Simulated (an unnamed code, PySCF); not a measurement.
Isomers of CH6Si3. Isolated molecules, 0 K electronic values unless said otherwise. One relaxed conformer stands for each flexible species; it need not be the lowest. Strings in code marks are SMILES.

Quantity: electronic energy of isomers of CH6Si3 relative to `C1=[SiH][SiH2][SiH2]1`, in eV. The restricted reference of `C1[SiH]=[SiH][SiH2]1`, `C1=[SiH][SiH2][SiH2]1`, `[SiH2]=C=[SiH][SiH3]`, `C=[Si]1[SiH2][SiH2]1`, `C[SiH]1[SiH]=[SiH]1`, `C[Si]1=[SiH][SiH2]1` and `[SiH2]=C[SiH]=[SiH2]` is unstable towards unrestricted orbitals.

Level 1: frozen-core CCSD(T)/cc-pVTZ // PBE0-D3(BJ)/def2-TZVP (unnamed code)
Level 2: PBE-D3(BJ)/def2-TZVP // PBE0-D3(BJ)/def2-TZVP (PySCF)
Level 3: PBE0-D3(BJ)/def2-TZVP (PySCF)
Level 4: HF/cc-pVTZ // PBE0-D3(BJ)/def2-TZVP (unnamed code)

```
species                                          level 1  level 2  level 3  level 4
-----------------------------------------------  -------  -------  -------  -------
`[SiH2]=C1[SiH2][SiH2]1`                            1.12     1.08     1.11     1.02
`C[Si]1=[SiH][SiH2]1`                               0.50    0.334    0.395     0.74
`[SiH2]=C=[SiH][SiH3]`                              1.76     1.79     1.94     1.70
`C=[Si]1[SiH2][SiH2]1`                              1.09     0.94     1.07     1.28
`[SiH2]=C[SiH]=[SiH2]` (Si–C–Si–Si torsion 48°)     1.48     1.43     1.59     1.59
`C1[SiH]=[SiH][SiH2]1`                             0.042   -0.024   -0.020    0.197
`C[SiH]1[SiH]=[SiH]1`                               0.50    0.351    0.415     0.78
```
